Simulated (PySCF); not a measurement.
C8H14Pt, triplet, at the geometry of the source list (the multiplicity is a formal guess) (core potentials on Pt); DF-CAMB3LYP/def2-SV(P) in PySCF.

The PySCF input:
```python
from pyscf import gto, scf, dft

mol = gto.M(
    atom='''
Pt    0.16180000    0.05100000    0.01550000
C    -1.39160000   -1.62860000    0.38650000
C    -1.37300000   -1.34080000   -1.00580000
C    -1.84130000   -0.01870000   -1.17920000
C    -2.10100000    0.53040000    0.09820000
C    -1.84340000   -0.47870000    1.06440000
H    -1.23010000   -2.59980000    0.82940000
H    -1.21520000   -2.06330000   -1.79310000
H    -2.05930000    0.45690000   -2.12360000
H    -2.59460000    1.47210000    0.28690000
H    -2.07700000   -0.41960000    2.11710000
C     0.96750000    1.21530000    1.51580000
H     0.85600000    0.66300000    2.45400000
H     0.37610000    2.13480000    1.57180000
H     2.01590000    1.48720000    1.39820000
C     1.14640000    1.26460000   -1.32800000
H     0.61060000    2.21940000   -1.36410000
H     1.07810000    0.77940000   -2.30750000
H     2.19560000    1.46660000   -1.11470000
C     1.86210000   -1.11470000    0.10710000
H     1.87550000   -1.74680000   -0.78490000
H     1.77310000   -1.75130000    0.99200000
H     2.80770000   -0.57850000    0.16400000
''',
    basis='def2-sv(p)',
    ecp={'Pt': 'def2-sv(p)'},
    spin=2,
    verbose=4,
)

mf = dft.UKS(mol)
mf.xc = 'camb3lyp'
mf = mf.density_fit(auxbasis='def2-universal-jkfit')
mf.kernel()
```

It wrote (shortened):

```
PySCF version 2.14.0

[INPUT] verbose = 4
[INPUT] num. atoms = 23
[INPUT] num. electrons = 80
[INPUT] charge = 0
[INPUT] spin (= nelec alpha-beta = 2S) = 2
[INPUT] symmetry False subgroup None
[INPUT] Mole.unit = angstrom
[INPUT] Symbol           X                Y                Z      unit          X                Y                Z       unit  Magmom
[INPUT]  1 Pt     0.161800000000   0.051000000000   0.015500000000 AA    0.305757686955   0.096376032353   0.029290754931 Bohr   0.0
[INPUT]  2 C     -1.391600000000  -1.628600000000   0.386500000000 AA   -2.629742874945  -3.077607966467   0.730379147144 Bohr   0.0
[INPUT]  3 C     -1.373000000000  -1.340800000000  -1.005800000000 AA   -2.594593969028  -2.533744787817  -1.900686536088 Bohr   0.0
[INPUT]  4 C     -1.841300000000  -0.018700000000  -1.179200000000 AA   -3.479552713162  -0.035337878529  -2.228365046087 Bohr   0.0
[INPUT]  5 C     -2.101000000000   0.530400000000   0.098200000000 AA   -3.970314587711   1.002310736469   0.185571105432 Bohr   0.0
[INPUT]  6 C     -1.843400000000  -0.478700000000   1.064400000000 AA   -3.483521138023  -0.904611895829   2.011424486987 Bohr   0.0
[INPUT]  7 H     -1.230100000000  -2.599800000000   0.829400000000 AA   -2.324552105827  -4.912909978644   1.567338847714 Bohr   0.0
[INPUT]  8 H     -1.215200000000  -2.063300000000  -1.793100000000 AA   -2.296395186571  -3.899071912815  -3.388467913958 Bohr   0.0
[INPUT]  9 H     -2.059300000000   0.456900000000  -2.123600000000 AA   -3.891513008317   0.863415866314  -4.013022398126 Bohr   0.0
[INPUT] 10 H     -2.594600000000   1.472100000000   0.286900000000 AA   -4.903083402797   2.781865827972   0.542162425138 Bohr   0.0
[INPUT] 11 H     -2.077000000000  -0.419600000000   2.117100000000 AA   -3.924961160722  -0.792929081867   4.000739178317 Bohr   0.0
[INPUT] 12 C      0.967500000000   1.215300000000   1.515800000000 AA    1.828310025517   2.296584159184   2.864446859616 Bohr   0.0
[INPUT] 13 H      0.856000000000   0.663000000000   2.454000000000 AA    1.617605562628   1.252888420587   4.637387909683 Bohr   0.0
[INPUT] 14 H      0.376100000000   2.134800000000   1.571800000000 AA    0.710725995449   4.034187330721   2.970271522591 Bohr   0.0
[INPUT] 15 H      2.015900000000   1.487200000000   1.398200000000 AA    3.809498894511   2.810400692453   2.642215067367 Bohr   0.0
[INPUT] 16 C      1.146400000000   1.264600000000  -1.328000000000 AA    2.166382029201   2.389747657125  -2.509556293422 Bohr   0.0
[INPUT] 17 H      0.610600000000   2.219400000000  -1.364100000000 AA    1.153866771659   4.194058160860  -2.577775406519 Bohr   0.0
[INPUT] 18 H      1.078100000000   0.779400000000  -2.307500000000 AA    2.037313734894   1.472852541486  -4.360543032434 Bohr   0.0
[INPUT] 19 H      2.195600000000   1.466600000000  -1.114700000000 AA    4.149082679095   2.771472334287  -2.106477711053 Bohr   0.0
[INPUT] 20 C      1.862100000000  -1.114700000000   0.107100000000 AA    3.518859016553  -2.106477711053   0.202389667941 Bohr   0.0
[INPUT] 21 H      1.875500000000  -1.746800000000  -0.784900000000 AA    3.544181346622  -3.300973594390  -1.483246035171 Bohr   0.0
[INPUT] 22 H      1.773100000000  -1.751300000000   0.992000000000 AA    3.350673391466  -3.309477361951   1.874608315569 Bohr   0.0
[INPUT] 23 H      2.807700000000  -0.578500000000   0.164000000000 AA    5.305784039941  -1.093206563061   0.309915084429 Bohr   0.0

nuclear repulsion = 600.603690552477
number of shells = 87
number of NR pGTOs = 298
number of NR cGTOs = 165
basis = def2-sv(p)
ecp = {'Pt': 'def2-sv(p)'}

******** <class 'pyscf.df.df_jk.DFUKS'> ********
method = DFUKS
initial guess = minao
damping factor = 0
level_shift factor = 0
DIIS = <class 'pyscf.scf.diis.CDIIS'>
diis_start_cycle = 1
diis_space = 8
diis_damp = 0
SCF conv_tol = 1e-09
SCF conv_tol_grad = None
SCF max_cycles = 50
direct_scf = False
number electrons alpha = 41  beta = 39
XC library pyscf.dft.libxc version 7.1.2
    S. Lehtola, C. Steigemann, M. J. T. Oliveira, and M. A. L. Marques,  SoftwareX 7, 1–5 (2018)
XC functionals = camb3lyp
    T. Yanai, D. P. Tew, and N. C. Handy,  Chem. Phys. Lett. 393, 51 (2004)
radial grids:
    Treutler-Ahlrichs [JCP 102, 346 (1995); DOI:10.1063/1.469408] (M4) radial grids

becke partition: Becke, JCP 88, 2547 (1988); DOI:10.1063/1.454033
pruning grids: <function nwchem_prune>
grids dens level: 3
symmetrized grids: False
atomic radii adjust function: <function treutler_atomic_radii_adjust>
small_rho_cutoff = 0
Set gradient conv threshold to 3.16228e-05
tot grids = 274568
******** <class 'pyscf.df.df.DF'> ********
auxbasis = def2-universal-jkfit
Create RSH-DF object <pyscf.df.df.DF object> for omega=0.33
******** <class 'pyscf.df.df.DF'> ********
auxbasis = auxmol.basis = def2-universal-jkfit
init E= -421.424395072911

cycle= 1 E= -430.821981304043  delta_E= -9.4  |g|= 1.36  |ddm|= 7.13
cycle= 2 E= -416.925446788245  delta_E= 13.9  |g|= 4.24  |ddm|= 19.5

cycle= 3 E= -431.7289288868  delta_E= -14.8  |g|=  0.5  |ddm|= 19.5

cycle= 4 E= -431.857508227367  delta_E= -0.129  |g|= 0.247  |ddm|= 1.14

cycle= 5 E= -431.889833572981  delta_E= -0.0323  |g|= 0.049  |ddm|= 0.439

cycle= 6 E= -431.891479223659  delta_E= -0.00165  |g|= 0.0362  |ddm|= 0.114
cycle= 7 E= -431.892346932592  delta_E= -0.000868  |g|= 0.0289  |ddm|= 0.0901
cycle= 8 E= -431.893192270566  delta_E= -0.000845  |g|= 0.013  |ddm|= 0.0889
cycle= 9 E= -431.893566517673  delta_E= -0.000374  |g|= 0.00475  |ddm|= 0.0801
cycle= 10 E= -431.89365169157  delta_E= -8.52e-05  |g|= 0.0029  |ddm|= 0.035
cycle= 11 E= -431.893710116336  delta_E= -5.84e-05  |g|= 0.00153  |ddm|= 0.0385
cycle= 12 E= -431.893735701575  delta_E= -2.56e-05  |g|= 0.00102  |ddm|= 0.03
cycle= 13 E= -431.893744960516  delta_E= -9.26e-06  |g|= 0.000838  |ddm|= 0.0158
cycle= 14 E= -431.893752933601  delta_E= -7.97e-06  |g|= 0.000628  |ddm|= 0.0146
cycle= 15 E= -431.893758523888  delta_E= -5.59e-06  |g|= 0.000508  |ddm|= 0.0101
cycle= 16 E= -431.893764742424  delta_E= -6.22e-06  |g|= 0.000456  |ddm|= 0.0117
cycle= 17 E= -431.893767823817  delta_E= -3.08e-06  |g|= 0.000428  |ddm|= 0.00671
cycle= 18 E= -431.893774780903  delta_E= -6.96e-06  |g|= 0.00036  |ddm|= 0.0158
cycle= 19 E= -431.893779131784  delta_E= -4.35e-06  |g|= 0.000333  |ddm|= 0.0112
cycle= 20 E= -431.893784733051  delta_E= -5.6e-06  |g|= 0.000275  |ddm|= 0.0164
cycle= 21 E= -431.89378891403  delta_E= -4.18e-06  |g|= 0.000233  |ddm|= 0.0155
cycle= 22 E= -431.8937921958  delta_E= -3.28e-06  |g|= 0.000209  |ddm|= 0.0167
cycle= 23 E= -431.893792971518  delta_E= -7.76e-07  |g|= 0.000183  |ddm|= 0.00487
cycle= 24 E= -431.893793675551  delta_E= -7.04e-07  |g|= 0.000165  |ddm|= 0.0049
cycle= 25 E= -431.893794891996  delta_E= -1.22e-06  |g|= 0.000168  |ddm|= 0.00954
cycle= 26 E= -431.893795948412  delta_E= -1.06e-06  |g|= 0.000144  |ddm|= 0.0102
cycle= 27 E= -431.893797245319  delta_E= -1.3e-06  |g|= 0.000128  |ddm|= 0.0154
cycle= 28 E= -431.893798215898  delta_E= -9.71e-07  |g|= 0.000108  |ddm|= 0.0148
cycle= 29 E= -431.893799064281  delta_E= -8.48e-07  |g|= 7.58e-05  |ddm|= 0.0204
cycle= 30 E= -431.893799317265  delta_E= -2.53e-07  |g|= 4.8e-05  |ddm|= 0.0119
cycle= 31 E= -431.893799388513  delta_E= -7.12e-08  |g|= 3.41e-05  |ddm|= 0.00623
cycle= 32 E= -431.893799408318  delta_E= -1.98e-08  |g|= 2.55e-05  |ddm|= 0.00421
cycle= 33 E= -431.893799416556  delta_E= -8.24e-09  |g|= 1.75e-05  |ddm|= 0.000672
cycle= 34 E= -431.893799421044  delta_E= -4.49e-09  |g|= 1.11e-05  |ddm|= 0.00246
cycle= 35 E= -431.893799424617  delta_E= -3.57e-09  |g|= 9.07e-06  |ddm|= 0.00094
cycle= 36 E= -431.8937994252  delta_E= -5.82e-10  |g|= 5.74e-06  |ddm|= 0.000875
Extra cycle  E= -431.893799425381  delta_E= -1.82e-10  |g|= 5.61e-06  |ddm|= 3.79e-05
converged SCF energy = -431.893799425381  <S^2> = 2.0096346  2S+1 = 3.0064162
```
